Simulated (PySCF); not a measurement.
C6H7N, charge -1, doublet, at a GFN2-xTB geometry (a state made from the parent by changing its charge; the spin is typed, not shown lowest) (in this run its highest filled SCF level lies above zero, so its values depend strongly on the basis, on diffuse functions most of all). Base run: B3LYP/STO-3G (PySCF).

The PySCF input:
```python
from pyscf import gto, scf, dft

mol = gto.Mole()
mol.atom = '''
    N     2.30611278   -0.37368377    0.31850955
    C     0.90316781   -0.14061152    0.11221571
    C     0.35524328    1.05773136    0.53014933
    C    -1.07583796    1.26684553    0.37770631
    C    -1.84035512    0.27071353   -0.19415680
    C    -1.29183375   -0.92008430   -0.62417739
    C     0.13891277   -1.13258749   -0.47328697
    H     2.67176231   -0.99965113   -0.39248319
    H     2.82005029    0.50174578    0.29534185
    H     0.97376850    1.83035100    0.97826414
    H    -1.51633033    2.20195286    0.71122039
    H    -2.91550490    0.43071945   -0.31162941
    H    -1.90147736   -1.69761168   -1.07526134
    H     0.58915985   -2.06376258   -0.80572037
'''
mol.basis = 'sto-3g'
mol.charge = -1
mol.spin = 1
mol.verbose = 4
mol.build()

mf = dft.UKS(mol)
mf.xc = 'b3lyp'
mf.kernel()
mo_i, mo_e, stable_i, stable_e = mf.stability(internal=True, external=False, return_status=True, nroots=6, tol=1e-6)
print('internally stable:', stable_i, ' externally stable:', stable_e)
if not stable_i:
    umf = mf.copy()
    umf.scf_summary = {}
    umf.kernel(umf.make_rdm1(mo_i, mf.mo_occ))
```

The bond that is stretched is that between atoms 8 and 1. A test that says stable can miss a lower solution.

The base run was repeated with changes; each row names its change, and settings that it needs were set with it.

```tsv
change	ΔE vs base (mEh)	<S^2>	stability test says
base	0.000	0.767	internally stable (external not tested)
bond × 1.25	26.446	0.767	internally stable (external not tested)
bond × 1.5	73.484	0.772	internally stable (external not tested)
bond × 1.8	83.398	0.757	internally stable (external not tested)
bond × 2.2	89.782	0.751	internally stable (external not tested)
bond × 3.0	103.9	0.754	internally stable (external not tested)
```

On stretching, the SCF can end on different states; <S^2> shows the spin contamination of each.
